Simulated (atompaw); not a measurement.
Building the PAW (atompaw) potential for Th (PBE, scalar-relativistic).

```json
{
  "Element": "Th",
  "Generator": "atompaw 4.2.0.5",
  "Type": "PAW",
  "Functional": "PBE",
  "Relativity": "scalar-relativistic",
  "Frozen core": "[Xe] 4f14 5d10",
  "Valence charge": "12",
  "Reference configuration": "5f0 6s2 6p6 6d2 7s1 7p0 (charge +1)",
  "Partial waves": "6s (bound): rc 2.20 bohr; 7s (bound): rc 2.75 bohr; 6p (bound): rc 3.00 bohr; 7p (bound, empty): rc 2.65 bohr; 6d (bound): rc 3.00 bohr; 6d channel at 1.05 Ry: rc 3.00 bohr; 5f (bound, empty): rc 1.95 bohr; 5f channel at 1.5 Ry: rc 3.00 bohr",
  "Local potential": "troulliermartins scheme with l = 4 at 0 Ry, radius 2.00 bohr",
  "Core correction": "smooth core density matched at 1.60 bohr",
  "Augmentation charge": "sinc compensation charge, radius 2.55 bohr; PAW radius 3.00 bohr; waves and projectors: custom rrkj gramschmidtortho"
}
```

All-electron outer shells of the reference configuration (PBE, scalar-relativistic, ld1.x):

```csv
shell,level (eV),outermost node (bohr),outermost maximum (bohr)
5p,-196.61,0.42,0.73
5d,-96.93,0.44,0.83
6s,-51.90,0.81,1.42
6p,-29.33,0.93,1.67
5f,-9.78,0.46,1.15
7s,-9.46,1.81,3.40
6d,-8.65,1.12,2.37
7p,-5.49,2.24,4.43
```

Calculated quality:

| Item | Value |
| --- | --- |
| Cutoffs needed | 12 Ry and 18 Ry (the cutoffs (Ry, on a coarse ladder) from which the occupation-weighted sum of valence levels, in a spherical-Bessel basis at the reference potential, stays within 10 and 1 mRy of its value at 400 Ry) The cutoffs count occupied waves only; the empty 5f level needs 35 Ry at the loose tolerance. |
| Ghost test | ghost states, extra bound levels that the all-electron valence spectrum of the same l lacks: s at -88.2 eV, p at -23.2 eV; a true bound ghost makes a file unfit for plane-wave use (spherical-Bessel basis up to 400 Ry, 20 bohr box) |
| Lowest eigenvalue of the overlap operator | 0.05 (p channel) |
| Overlap eigenvalues printed by atompaw (projector basis) | 0.0461, 0.0695, 0.245, 0.794, 1.94, 5.26, 6.26, 6.89e+04 |
| Share of each valence orbital outside the PAW sphere | 6s 1 %, 7s 74 %, 6p 5 %, 7p 92 %, 6d 40 %, 5f 5 % |

Generation and tests took about 9.8 s on one core of a shared server CPU.
